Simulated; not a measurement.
CH8O2Si2, SMILES `C[SiH](O)O[SiH3]`. Charge 0, multiplicity 1. The structure was optimised at the PBE0-D4/def2-TZVP level. It is one conformer, not always the lowest.

```xyz
13

C     0.086   -1.748   -0.798
Si    0.551    0.038   -0.896
O     2.062    0.158   -0.262
O    -0.511    0.969   -0.067
Si   -1.150    1.272    1.406
H     0.778   -2.358   -1.383
H    -0.924   -1.909   -1.182
H     0.118   -2.098    0.237
H     0.533    0.566   -2.284
H     2.515    0.999   -0.337
H    -1.364    0.006    2.157
H    -2.452    1.959    1.220
H    -0.241    2.147    2.190
```

**Question.** What is the dipole moment at ωB97M-V/def2-TZVPP? (Best estimate.)

**Answer.** Computed: 0.38 D, with components (0.23, 0.26, -0.17) D in this frame, pointing from negative to positive charge.

**Question.** And with PBE, r2SCAN, B3LYP? (Estimate.)

**Answer.** Computed: PBE 0.37 D, r2SCAN 0.38 D, B3LYP 0.38 D.

**Question.** Give the Mulliken charges with ωB97M-V, r2SCAN, PBE in def2-TZVPP. (Best estimate.)

**Answer.** Computed: 
| atom | ωB97M-V | r2SCAN | PBE |
| --- | --- | --- | --- |
| C1 | -0.45 | -0.31 | -0.37 |
| Si2 | 0.57 | 0.65 | 0.51 |
| O3 | -0.38 | -0.42 | -0.36 |
| O4 | -0.40 | -0.42 | -0.31 |
| Si5 | 0.30 | 0.43 | 0.33 |
| H6 | 0.12 | 0.08 | 0.11 |
| H7 | 0.12 | 0.08 | 0.10 |
| H8 | 0.12 | 0.08 | 0.11 |
| H9 | -0.07 | -0.12 | -0.11 |
| H10 | 0.17 | 0.20 | 0.18 |
| H11 | -0.04 | -0.08 | -0.07 |
| H12 | -0.03 | -0.08 | -0.06 |
| H13 | -0.04 | -0.08 | -0.07 |

B3LYP here is the variant with VWN-RPA as its local correlation; programs differ in this.

Wall times of runs on this molecule (13 atoms): PBE0-D4/def2-TZVPP single point, 2.9 s; wB97M-V/def2-TZVPP single point, 8 s; PBE0-D4/def2-TZVP relaxation, 52 s. They ran on one NVIDIA H100 GPU, with 2 threads of AMD EPYC 7R13. The hosts and some GPUs were shared, so the times are rough. The program was a development build.
